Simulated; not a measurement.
Results at the PBE0-D4/def2-TZVP geometry: LUMO energy (ωB97M-V/def2-TZVPP) 0.72 eV; size of the dipole moment (B3LYP/def2-TZVPP) 1.51 D; HOMO–LUMO gap (B3LYP/def2-TZVPP) 6.85 eV.

Each molecule was computed in one conformer, which needn't be the lowest.

(1) Which molecule gave them?
A. `CN([SiH2]O)[SiH2]O`
B. `[OH][GeH2][CH2][GeH2][OH]`
C. `F[Si](F)(Cl)[SiH2]Cl`
D. `[OH][GeH2][C]#C[SiH](O)F`

Results:

(1) D. The others give `[OH][GeH2][CH2][GeH2][OH]`: 1.59, 3.28, 7.30; `F[Si](F)(Cl)[SiH2]Cl`: 0.69, 1.52, 7.26; `CN([SiH2]O)[SiH2]O`: 1.70, 2.06, 6.89.

B3LYP here is the variant with VWN-RPA as its local correlation; programs differ in this.

Wall time of a run on species here: PBE0-D4/def2-TZVP vibrational analysis, 2.3 min. It ran on 4 threads of Arm Neoverse V2. Shared host; development build.
